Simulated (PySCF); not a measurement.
## A survey of $^{17}$O NMR shifts

Computational details: PBE0/pcSseg-1 with gauge-including orbitals, structure optimised with GFN2-xTB, in PySCF (no solvent model, relativity neglected, one averaged value for each set of equivalent atoms, one computed conformer).

Shieldings were converted by a linear fit to measured shifts: $^{17}$O: δ = 266.70 − 0.911σ (rms 10.7 ppm, 155 shifts, 12.2 ppm with the 3 outliers that the fit left out vs liquid water, solution or neat liquid). Occasional misses reach two or three times the rms, and more in compound classes unlike the fitted ones.

(1) Give the $^{17}$O shifts of `C=CO[Si@](O)([SiH3])C(N)=O`, `C=C/C(C)=C(\C(=O)F)C(F)(F)F`, `O=c1cc1OC(F)F`.

(2) Order these by $^{17}$O shift, lowest first.
A. CC(C)[P@](=S)(CO)C[SiH3]
B. C/C(C(=O)F)=C(\C)C(F)(F)F
C. FC1=CCO[C@H]1CC(F)(F)F
D. F[C@@H]1CCC(C(F)(F)F)=CO1

Results:

(1) 
```tsv
compound	environment	δ (ppm)
[CH2:1]=[CH:2][O:3][Si@:4]([OH:5])([SiH3:6])[C:7]([NH2:8])=[O:9]	O9: amide-type carbonyl oxygen	385.6
[CH2:1]=[CH:2][O:3][Si@:4]([OH:5])([SiH3:6])[C:7]([NH2:8])=[O:9]	O3: oxygen bonded to C, Si	94.5
[CH2:1]=[CH:2][O:3][Si@:4]([OH:5])([SiH3:6])[C:7]([NH2:8])=[O:9]	O5: oxygen bonded to Si, H	6.3
C=C/C(C)=C(\C(=O)F)C(F)(F)F	carbonyl oxygen	381.8
[O:1]=[c:2]1[cH:3][c:4]1[O:5][CH:6]([F:7])[F:8]	O1: carbonyl oxygen	229.8
[O:1]=[c:2]1[cH:3][c:4]1[O:5][CH:6]([F:7])[F:8]	O5: ether oxygen	166.4
```

(2) A (-37.7 ppm, alcohol oxygen), C (-3.4 ppm, ether oxygen), D (106.3 ppm, ether oxygen), B (380.0 ppm, carbonyl oxygen).

In solution the two oxygens of a carboxylic acid give one averaged line by proton exchange, and hydrogen bonding shields acid and N–H amide carbonyl oxygens by tens of ppm; neither is in these numbers.

Run times: 7 timed runs behind this (PBE0/pcSseg-1 NMR shielding; inputs of 10 to 24 atoms) took 14 s to 2.2 min of wall time each (median 58 s), on one thread of various Arm Neoverse and Intel Xeon processors (where recorded). Some hosts were shared with other jobs.
